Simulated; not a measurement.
A set of 12 reactions (atomization), with CCSD(T)/CBS values in kJ/mol:

```
                                                                 reaction      ΔE
                         `C[CH2][Mg][NH2]` → 2 C• + 7 H• + Mg (atom) + N•  3754.2
                 `C[O][Zn][O][SiH3]` → C• + 6 H• + 2 O• + Si• + Zn (atom)  3672.5
                              `CN[SiH](C)S` → 2 C• + 9 H• + N• + S• + Si•  5000.8
                                  `C[S][Ge][SH]` → C• + Ge• + 4 H• + 2 S•  2627.4
                                `NB1C[SiH2]1` → B• + C• + 6 H• + N• + Si•  3557.5
                 `C[N]([SiH3])[AlH][F]` → Al• + C• + F• + 7 H• + N• + Si•  4194.5
`C[O][Sn]([CH3])([CH3])[Si](F)(F)F` → 3 C• + 3 F• + 9 H• + O• + Si• + Sn•  7006.6
                       `CO[SiH2]N[SiH2]O` → C• + 9 H• + N• + 2 O• + 2 Si•  5496.8
                               `NCOC[SiH3]` → 2 C• + 9 H• + N• + O• + Si•  4926.8
                        `FC1(S)OB1Cl` → B• + C• + Cl• + F• + H• + O• + S•  2690.6
                 `[OH][Sn]([OH])([F])[Cl]` → Cl• + F• + 2 H• + 2 O• + Sn•  2386.0
                                         `BCCCl` → B• + 2 C• + Cl• + 6 H•  3596.8
```

Gas-phase electronic energies from the program, PBE0-D4/def2-TZVP geometries. CBS: MP2 limit from def2 TZ/QZ plus the TZ coupled-cluster correction, frozen cores. This one scheme is used for every species, atoms too. Functionals use def2-TZVPP. B3LYP here is the variant with VWN-RPA as its local correlation; programs differ in this. No spin–orbit coupling; open shells (•) take unrestricted orbitals. Spin–orbit coupling would lower the free atoms: a little for Al, B, C, Cl, F, O, S, Si; clearly for Ge; strongly for Sn. def2 core potentials past Kr. For Ge, Mg, Sn outer-core shells are correlated without core-valence functions, so the limit isn't a true one: a few kJ/mol of doubt a bond, and 10 to 20 or more in all where bonds break to atoms. Scalar relativity is left out up to krypton. Each species was taken in one conformer, which may not be the lowest.

Task: Give the mean, mean absolute and largest difference (level minus CCSD(T)/CBS, kJ/mol) for: PBE-D4, r2SCAN-D4, B3LYP-D4, ωB97X-V, B2PLYP, PBE, B3LYP, SCS-MP2/def2-TZVPP, CCSD/def2-TZVPP, HF/def2-QZVPP, SCS-MP2/def2-QZVPP, HF/CBS(def2), MP2/CBS(def2), CCSD/CBS(def2). (Best estimate.)

Result: The calculation gave: 
| level | mean | mean absolute | largest |
| --- | --- | --- | --- |
| PBE-D4 | 54.6 | 54.8 | 171.9 |
| r2SCAN-D4 | -1.4 | 24.5 | 63.2 |
| B3LYP-D4 | -17.3 | 26.4 | -83.8 |
| ωB97X-V | 7.8 | 18.7 | 33.8 |
| B2PLYP | -58.3 | 58.3 | -129.2 |
| PBE | 30.6 | 41.8 | 153.6 |
| B3LYP | -55.9 | 56.1 | -150.0 |
| SCS-MP2/def2-TZVPP | -67.8 | 67.8 | -124.7 |
| CCSD/def2-TZVPP | -179.6 | 179.6 | -299.8 |
| HF/def2-QZVPP | -1138.9 | 1138.9 | -1880.4 |
| SCS-MP2/def2-QZVPP | 11.1 | 13.7 | 30.4 |
| HF/CBS(def2) | -1137.5 | 1137.5 | -1877.7 |
| MP2/CBS(def2) | 67.2 | 67.2 | 144.9 |
| CCSD/CBS(def2) | -61.3 | 61.3 | -103.6 |

The largest T1 diagnostic in the set is 0.018, for Al• (customary mark 0.045).

CCSD(T)/CBS is a level of theory with its own doubt, and the functionals carry their triple-zeta basis error, so these figures describe this set and don't rank the functionals.

Wall times of runs on species here (7 to 18 atoms): PBE-D4/def2-TZVPP single point (12 runs), 1.7 to 13 s each on 2 to 6 threads, plus one NVIDIA H100 GPU for 3 of the runs; B3LYP-D4/def2-TZVPP single point (12 runs), 2.8 to 22 s each on 2 to 6 threads, plus one NVIDIA H100 GPU for 3 of the runs; wB97X-V/def2-TZVPP single point (12 runs), 3.1 to 31 s each on 2 to 6 threads, plus one NVIDIA H100 GPU for 3 of the runs; CCSD(T)/def2-QZVPP single point, 21 s on one NVIDIA H100 GPU, with 2 threads; PBE0-D4/def2-TZVP relaxation (12 runs), 12 s to 2.8 min each on 2 to 6 threads, plus one NVIDIA H100 GPU for 4 of the runs; PBE0-D4/def2-TZVP vibrational analysis (7 runs), 61 s to 6.5 min each on 2 to 4 threads, plus one NVIDIA H100 GPU for one of the runs. They ran on various AMD EPYC and Arm Neoverse processors (where recorded). Some hosts and some GPUs were shared, so the times are rough. The program was a development build.
